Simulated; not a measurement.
Fr0.8+, configuration [Hg] 6p(up 3, down 2.2) 7s1 (fractional occupations, a model configuration). Calculated with a radial shooting solver on a logarithmic mesh with Libxc functionals: scalar-relativistic Kohn-Sham, r2SCAN, spin-polarised, spherical densities, finite nucleus; open shells are filled with parallel spins first (spin-orbit coupling, left out, can overturn this in heavy ions); meta-GGA in the generalised Kohn-Sham scheme; Fermi nuclear charge, rms radius 5.6951 fm.

Radial electron density D(r) = 4 pi r^2 rho(r):

r (bohr)   D(r) (e/bohr)  spin D(r)
0.0006764          9.543   0.000181
0.0007937          11.99   0.000226
0.0009315          15.00   0.000282
0.001093           18.69   0.000350
0.001283           23.16   0.000431
0.001517           28.83   0.000534
0.001781           35.25   0.000648
0.00209            42.74   0.000780
0.002452           51.34   0.000930
0.002878           60.98    0.00109
0.003377           71.50    0.00127
0.003963           82.56    0.00146
0.004651           93.67    0.00165
0.005458           104.1    0.00185
0.006405           113.1    0.00206
0.007576           120.0    0.00232
0.008891           123.3    0.00265
0.01043            123.1    0.00315
0.01224            119.8    0.00395
0.01437            114.7    0.00521
0.01686            110.3    0.00706
0.01979            109.3    0.00955
0.02322            114.5     0.0125
0.02725            126.5     0.0152
0.03198            143.2     0.0167
0.03753            159.2     0.0157
0.04439            167.9     0.0112
0.05209            164.1    0.00447
0.06113            150.5   -0.00117
0.07174            136.3  -0.000918
0.08418            132.5    0.00820
0.09879            142.5     0.0227
0.1159             156.6     0.0316
0.136              158.1     0.0250
0.1597             138.8    0.00682
0.1874             110.3   -0.00148
0.2216             93.81     0.0196
0.2601             99.56     0.0522
0.3052             110.7     0.0561
0.3582             106.3     0.0214
0.4203             83.28   -0.00180
0.4932             56.44     0.0395
0.5788             39.79      0.118
0.6793             33.79      0.141
0.7971             30.50     0.0688
0.9354             24.71   -0.00695
1.098              17.48     0.0382
1.299              11.49      0.232
1.524              8.204      0.432
1.788              6.256      0.518
2.099              4.600      0.478
2.463              3.011      0.395
2.89               1.736      0.348
3.391             0.9406      0.345
3.98              0.5442      0.342
4.67              0.3457      0.292
5.481             0.2078      0.198
6.483            0.09888     0.0979
7.608            0.03643     0.0364
8.929           0.009561    0.00956
10.48           0.001716    0.00172
12.3           0.0002027   0.000203

D(r) has 4 maxima, at r = 0.00955, 0.0458, 0.128, 0.320 bohr, and minima at 0.0189, 0.0809, 0.227 bohr, inside which lie 1.86, 10.88, 29.98 electrons.

The run behind this took 0.29 s of wall time on one thread (processor not recorded).
